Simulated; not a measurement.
Trend from Tl2+ to U2+: ionisation energy by Delta-SCF between NIST ground configurations, and size. Method: Dirac Kohn-Sham, BLYP, spin-unpolarised, spherical densities, finite nucleus; open shells fill j = l - 1/2 first; Fermi nuclear charge, rms radius of each element as measured or else 0.836 A^(1/3) + 0.57 fm; computed with a radial shooting solver on a logarithmic mesh with Libxc functionals.

| species | configuration | IE (eV) | NIST (eV) | kind | -e(HOMO) (eV) | outermost | <r> outermost (bohr) | r at 0.001 e/bohr^3 (bohr) |
|---|---|---|---|---|---|---|---|---|
| Tl2+ | [Xe] 4f14 5d10 6s1 | 30.254 | 29.852 | exp. | 25.429 (6s1/2) | 6s1/2 | 2.28 | 3.62 |
| Pb2+ | [Hg] | 32.444 | 31.937 | exp. | 27.428 (6s1/2) | 6s1/2 | 2.19 | 3.70 |
| Bi2+ | [Hg] 6p1 | 25.415 | 25.571 | exp. | 20.902 (6p1/2) | 6p1/2 | 2.45 | 3.86 |
| Po2+ | [Hg] 6p2 | 27.556 | 27 | semi-emp. | 22.846 (6p1/2) | 6p1/2 | 2.33 | 3.92 |
| At2+ | [Hg] 6p3 | 26.015 | 26.58 | semi-emp. | 21.548 (6p3/2) | 6p3/2 | 2.46 | 3.99 |
| Rn2+ | [Hg] 6p4 | 27.997 | 29 | semi-emp. | 23.345 (6p3/2) | 6p3/2 | 2.34 | 4.00 |
| Fr2+ | [Hg] 6p5 | 29.957 | 34 | semi-emp. | 25.124 (6p3/2) | 6p3/2 | 2.23 | 3.98 |
| Ra2+ | [Rn] | 31.903 | 31 | theory | 26.893 (6p3/2) | 6p3/2 | 2.14 | 3.95 |
| Ac2+ | [Rn] 7s1 | 17.594 | 17.44 | semi-emp. | 14.662 (7s1/2) | 7s1/2 | 3.71 | 4.54 |
| Th2+ | [Rn] 5f1 6d1 | 17.795 | 18.32 | semi-emp. | 13.555 (5f5/2) | 6d3/2 | 2.85 | 4.15 |
| Pa2+ | [Rn] 5f2 6d1 | 18.159 | 18.6 | semi-emp. | 14.195 (6d3/2) | 6d3/2 | 2.78 | 4.11 |
| U2+ | [Rn] 5f4 | 19.302 | 19.8 | exp. | 13.303 (5f5/2) | 6p3/2 | 1.92 | 3.88 |

Reference values: NIST Atomic Spectra Database (exp. = measured, semi-emp. = semi-empirical, theory = theoretical value adopted there). Spin polarisation and multiplet splitting are left out, so open shells lie too high by an amount that depends on their filling.

Beside tabulated values, note that spin-unpolarised runs miss the spin-polarisation part of the exchange energy of open shells.

Run times: 24 timed runs behind this needed 0.12 to 0.15 s of wall time each (median 0.13 s), on one thread (processor not recorded).
